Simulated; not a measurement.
Reaction (isomerisation): `CC[SiH]1CO1` → `CC(C)[Si]O`

Isolated molecules relaxed with PBE0-D4/def2-TZVP; ΔE leaves out vibrations. CCSD(T)/CBS is the MP2 limit (def2-TZVPP, def2-QZVPP) plus CCSD(T) − MP2 in def2-TZVPP, frozen cores. DFT in def2-TZVPP. HSE06 is defined as in plane-wave codes. Each species was taken in one conformer, which may not be the lowest.

`CC[SiH]1CO1`:

Z-matrix (Å, degrees):
```
C
C 1 1.529
H 1 1.092 2 111.3
H 1 1.092 2 111.2 3 -120.0
H 1 1.093 2 111.5 3 120.1
Si 2 1.858 1 112.9 3 -61.2
H 2 1.094 1 110.8 3 59.8
H 2 1.096 1 110.4 3 177.6
O 6 1.664 2 117.9 1 77.7
C 6 1.805 2 124.4 1 136.6
H 6 1.484 2 113.0 1 -60.9
H 10 1.088 6 122.3 2 161.0
H 10 1.089 6 122.0 2 -0.2
```

`CC(C)[Si]O`:

Cartesian coordinates in Å:
```
C -1.064 -0.414 0.388
C 0.440 -0.256 0.230
C 0.904 -0.598 -1.188
Si 1.204 1.446 0.712
O -0.114 2.322 1.191
H -1.395 -0.236 1.417
H -1.609 0.275 -0.268
H -1.396 -1.423 0.122
H 0.943 -0.957 0.917
H 1.986 -0.481 -1.305
H 0.427 0.052 -1.929
H 0.653 -1.630 -1.453
H -0.980 1.901 1.165
```

(1) Is it downhill or uphill in electronic energy at CCSD(T)/CBS, and by how much? (An estimate is asked.)

(2) What do these levels give: r2SCAN0-D4, PBE-QIDH, r2SCAN, PBE0, HSE06, CAM-B3LYP, LC-ωPBE, RPA@PBE/def2-TZVPP, HF/def2-SVP, HF/def2-TZVPP, CCSD/def2-TZVPP, CCSD/CBS(def2)? (Best estimate.)

Largest T1 diagnostic among the species: 0.013.

## Answers

(1) Computed: Downhill: ΔE = -11.6 kcal/mol.

(2) The program gave: r2SCAN0-D4 -7.8, PBE-QIDH -9.0, r2SCAN -6.4, PBE0 -8.7, HSE06 -8.7, CAM-B3LYP -10.3, LC-ωPBE -6.0, RPA@PBE/def2-TZVPP -12.1, HF/def2-SVP -14.7, HF/def2-TZVPP -10.8, CCSD/def2-TZVPP -12.3, CCSD/CBS(def2) -11.9 kcal/mol.

From r2SCAN to r2SCAN0 (25 % exact exchange), in def2-TZVPP and without D4, ΔE moves by −1.2 kcal/mol. At CCSD(T), def2-SVP lies −4.3 kcal/mol from the extrapolated value and def2-TZVPP −0.4 kcal/mol.

Wall times of runs on species here (13 atoms): LC-wPBE/def2-TZVPP single point (2 runs), 2.6 to 2.8 s each; PBE0-D4/def2-TZVPP single point (2 runs), 2.6 to 3.2 s each; CCSD(T)/def2-SVP single point (2 runs), 5 to 6.5 s each; MP2/def2-QZVPP single point (2 runs), 26 to 30 s each; PBE0-D4/def2-TZVP vibrational analysis (2 runs), 2.5 to 3.1 min each; CCSD(T)/def2-TZVPP single point (2 runs), 2.8 to 3.6 min each. They ran on 4 threads of Arm Neoverse V1 or Arm Neoverse V2. The hosts were shared, so the times are rough. The program was a development build.
